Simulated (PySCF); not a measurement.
# J couplings in C5H8Se

Cartesian coordinates in Å; atom numbers follow the order of the lines, from 1:
```xyz
14

C     1.3639   -0.6624    0.0512
C     1.7051    0.5094   -0.4992
Se    0.5604    1.9709   -0.8413
C    -1.0175    1.2255    0.0378
C    -1.1403   -0.2736   -0.1768
C    -0.0154   -1.0747    0.4698
H     2.1654   -1.3926    0.2091
H     2.7399    0.7056   -0.7940
H    -0.9635    1.4737    1.1085
H    -1.8730    1.7652   -0.3929
H    -2.1063   -0.6108    0.2348
H    -1.1681   -0.4826   -1.2589
H    -0.0977   -1.0112    1.5719
H    -0.1544   -2.1433    0.2356
```

Couplings: B3LYP/pcJ-1 (pcSseg-1 on Se) (without the spin–dipole term) in PySCF 2.14, geometry PBE0-D3(BJ)/def2-SVP; gas phase, one conformer, non-relativistic. Couplings are averaged over pairs made equivalent by symmetry, fast rotation or ring inversion, so a value needn't be that of the named pair in this geometry, while other rotamers aren't included; one pair stands for each set, and the list holds a selection of those of at least 0.8 Hz over up to four bonds.

Isotopes: $^{13}$C, $^{1}$H.

```tsv
pair	bonds	J (Hz)
C1, C2	1	?
C1, C6	1	?
C1, H7	1	167.0
C2, H8	1	182.7
C4, C5	1	35.1
C4, H9	1	147.9
C5, C6	1	36.6
C5, H11	1	134.6
C6, H13	1	?
C1, C5	2	?
C2, C6	2	-1.2
C4, H11	2	-3.1
C6, H7	2	4.7
C1, C4	3	4.7
C1, H11	3	?
C2, C5	3	6.7
C2, H9	3	?
C4, H8	3	4.5
C4, H13	3	6.6
C5, H7	3	?
C6, H9	3	?
H9, H11	3	3.3
H9, H12	3	10.4
H11, H14	3	8.8
H8, H13	4	-2.7
H9, H13	4	1.2
```

Task: Estimate the withheld couplings, with signs.

Result: 
- $^{1}J$(C1,C2) = 79.5 Hz (bond length 1.339 Å)
- $^{1}J$(C1,C6) = 46.6 Hz (bond length 1.499 Å)
- $^{1}J$(C6,H13) = 132.2 Hz (bond length 1.107 Å, sp3 carbon)
- $^{2}J$(C1,C5) = -1.9 Hz (angle at C6 115°)
- $^{3}J$(C1,H11) = 4.9 Hz (mean over equivalent pairs that range from 1.5 to 8.4 Hz in this conformer)
- $^{3}J$(C2,H9) = 2.3 Hz (mean over equivalent pairs that range from -0.3 to 4.9 Hz in this conformer)
- $^{3}J$(C5,H7) = 5.7 Hz (dihedral angle 160°)
- $^{3}J$(C6,H9) = 6.0 Hz (mean over equivalent pairs that range from 3.5 to 8.4 Hz in this conformer)

Relativistic effects of the heavier atoms present are left out.

Timing: the PySCF run behind this (14 atoms in its input) took 57 s of wall time on one thread of Arm Neoverse V2, with a peak memory of 1 GiB. The host was shared with other jobs, which can slow a run.
